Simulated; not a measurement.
Sum of <r^2> over all electrons (bohr^2) across the periodic table, ions of charge +2 in their NIST ground configurations, period by period with the f blocks last; some elements are not shown. All-electron calculation, scalar-relativistic Kohn-Sham, r2SCAN, spin-unpolarised, spherical densities, finite nucleus; meta-GGA in the generalised Kohn-Sham scheme; Fermi nuclear charge, rms radius of each element as measured or else 0.836 A^(1/3) + 0.57 fm. Program: a radial shooting solver on a logarithmic mesh with Libxc functionals.

Be 0.468  B 3.50  C 4.58  N 5.01  O 5.13  F 5.11  Ne 5.02
Mg 4.75  Al 9.41  Si 11.8  P 14.0  S 15.0  Cl 15.5  Ar 15.6
K 15.5  Ca 15.3  Sc 16.3  Ti 16.7  V 16.8  Cr 16.7  Mn 16.5  Fe 16.3  Co 16.0  Ni 15.7  Cu 15.4  Zn 15.1  Ga 17.7  Ge 19.6  As 22.2  Se 23.9  Br 25.0  Kr 25.7
Rb 26.0  Sr 26.1  Zr 30.3  Nb 31.0  Mo 31.2  Tc 31.1  Ru 30.9  Rh 30.6  Pd 30.2  Ag 29.8  Cd 29.3  In 32.2  Sn 34.4  Sb 37.8  Te 40.2  I 41.8  Xe 42.9
Cs 43.6  Ba 44.0  Lu 42.9  Hf 40.1  Ta 41.2  W 41.8  Re 42.1  Os 42.3  Ir 42.3  Pt 42.2  Au 42.0  Hg 41.7  Tl 43.9  Pb 45.6  Bi 49.5  Po 52.3  At 54.4  Rn 55.9
Fr 57.0  Ra 57.8  Lr 57.0  Rf 61.4  Db 60.1  Sg 60.8  Bh 61.3  Hs 61.5
La 47.5  Ce 43.3  Pr 42.7  Nd 42.0  Pm 41.3  Sm 40.6  Eu 40.0  Gd 42.4  Tb 38.7  Dy 38.1  Ho 37.5  Er 36.9  Tm 36.4  Yb 35.9
Ac 68.5  Th 63.0  Pa 62.5  U 58.3  Np 57.6  Pu 56.9  Am 56.1  Cm 55.3  Bk 54.6  Cf 53.8  Es 53.1  Fm 52.4  Md 51.6  No 51.0

Cost: 103 timed runs behind this took 0.06 to 5.2 s of wall time each (median 0.14 s), on one thread (processor not recorded).
